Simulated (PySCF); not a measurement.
NICS in isomers of C6H7NOS.

NICS = −σ at a ghost point: NICS(0) at the centroid of the ring atoms, NICS(1) 1 Å to either side along the normal of their mean plane, zz for the tensor component along that normal. Level: GIAO PBE0/pcSseg-1 (PySCF, non-relativistic, gas phase) on the GFN2-xTB geometries, one conformer each. Atom numbers follow the mapped SMILES.

Problem. Order these rings by mean NICS(1)zz, lowest (most negative) first (ppm).
A. ring C4–C5–C6–N7–C8–C9 in `[CH3:1][S@@:2](=[O:3])[c:4]1[cH:5][cH:6][n:7][cH:8][cH:9]1`
B. ring C3–C4–C5–S6–C7 in `[CH3:1][NH:2][c:3]1[cH:4][cH:5][s:6][c:7]1[CH:8]=[O:9]`
C. ring C3–C4–C5–C6–S9 in `[H]/[N:1]=[CH:2]/[c:3]1[cH:4][cH:5][c:6]([CH2:7][OH:8])[s:9]1`

Solution. A (-28.6), C (-22.5), B (-19.6).

```json
{"SMILES": "C[S@@](=O)c1ccncc1", "ring": "6-membered ring with N; formal bonds all aromatic", "NICS(0)": "-7.7", "NICS(1)": "-11.4", "NICS(1)zz": "-28.6", "HOMA": "0.99", "rms pucker (Å)": "0.00", "ring atoms with four or more neighbours": "0"}
{"SMILES": "[H]/N=C/c1ccc(CO)s1", "ring": "5-membered ring with S; formal bonds all aromatic", "NICS(0)": "-10.5", "NICS(1)": "-10.1", "NICS(1)zz": "-22.5", "HOMA": "0.84", "rms pucker (Å)": "0.00", "ring atoms with four or more neighbours": "0"}
{"SMILES": "CNc1ccsc1C=O", "ring": "5-membered ring with S; formal bonds all aromatic", "NICS(0)": "-11.2", "NICS(1)": "-9.4", "NICS(1)zz": "-19.6", "HOMA": "0.76", "rms pucker (Å)": "0.00", "ring atoms with four or more neighbours": "0"}
```

NICS(0) gives another order. The isotropic NICS(1) gives the same order. HOMA uses Krygowski's 1993 parameters. NICS(1) and NICS(1)zz are means over the two faces.

Timing: 3 timed runs behind this (PBE0/pcSseg-1 NMR shielding; inputs of 16 atoms) needed 30 to 50 s of wall time each, on one thread of Arm Neoverse V1 (where recorded). Some machines were shared with other jobs, which can slow a run.
